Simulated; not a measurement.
N V, 3 electrons, occupied as [He] 2s1 (the NIST ground configuration). Calculated with a radial shooting solver on a logarithmic mesh with Libxc functionals: scalar-relativistic Kohn-Sham, PBE, spin-unpolarised, spherical densities, finite nucleus; Fermi nuclear charge, rms radius 2.5582 fm; without spin polarisation the odd electron is poorly described.

Local quantities along the radius. ELF = 1/(1 + alpha^2) is the electron localisation function; alpha = (tau - tau_W)/tau_unif compares the Pauli kinetic energy density with that of the uniform gas; 4 pi r^2 rho is in e/bohr; -r V(r) is the screened charge that the Kohn-Sham potential presents (atomic units); r v_xc is r times the local exchange-correlation potential (hartree bohr). tau is taken from the large components.

r (bohr)    ELF       alpha  4 pi r^2 rho  -r V(r)   r v_xc
0.013     1.000   4.062e-06        0.3679    6.913  -0.1038
0.01587   1.000   6.275e-06        0.5269    6.887  -0.1189
0.01923   1.000   9.642e-06        0.7375    6.855  -0.1359
0.02349   1.000  0.00001530         1.036    6.816  -0.1567
0.02846   1.000  0.00002422         1.418    6.769  -0.1800
0.03477   1.000  0.00003985         1.936    6.710  -0.2079
0.04246   1.000  0.00006716         2.592    6.639  -0.2396
0.05145   1.000   0.0001139         3.355    6.558  -0.2735
0.06284   1.000   0.0002043         4.269    6.458  -0.3121
0.07676   1.000   0.0003821         5.248    6.341  -0.3530
0.093     1.000   0.0007311         6.150    6.214  -0.3930
0.1136    1.000    0.001527         6.905    6.067  -0.4329
0.1387    1.000    0.003438         7.290    5.907  -0.4676
0.1681    1.000    0.008168         7.163    5.747  -0.4917
0.2053    1.000     0.02244         6.441    5.575  -0.5018
0.2488    0.996     0.06708         5.260    5.407  -0.4928
0.3039    0.945      0.2424         3.773    5.235  -0.4653
0.3712    0.509      0.9817         2.388    5.081  -0.4368
0.4497    0.080       3.401         1.456    4.964  -0.4304
0.5493    0.027       6.004         1.016    4.811  -0.3877
0.6709    0.100       2.996        0.9869    4.682  -0.3683
0.8129    0.652      0.7311         1.077    4.711  -0.4972
0.9929    0.982      0.1370         1.033    4.644  -0.5193
1.213     0.999     0.02449        0.7791    4.523  -0.4626
1.469     1.000    0.004400        0.4535    4.434  -0.4093
1.795     1.000   0.0006481        0.1868    4.396  -0.3890
2.175     1.000  0.00008658       0.05512    4.335  -0.3336
2.656     1.000   8.404e-06      0.009716    4.220  -0.2193
3.244     1.000   5.961e-07     0.0009711    4.112  -0.1115

On this mesh the ELF has minima near r = 0.55 bohr, which separate the shells.

Self-consistent cycle (total energy in hartree, residual of the potential): 1: -48.199344, 3e+00; 2: -48.254404, 2e+00; 3: -48.303170, 3e-02; 4: -48.303207, 6e-03; 5: -48.303207, 6e-04; 6: -48.303207, 2e-05; 7: -48.303207, 4e-06; 8: -48.303207, 2e-07; 9: -48.303207, 8e-08; 10: -48.303207, 4e-08; 11: -48.303207, 2e-08; 12: -48.303207, 9e-10.

Cost: the run behind this took 0.03 s of wall time on one thread (processor not recorded).
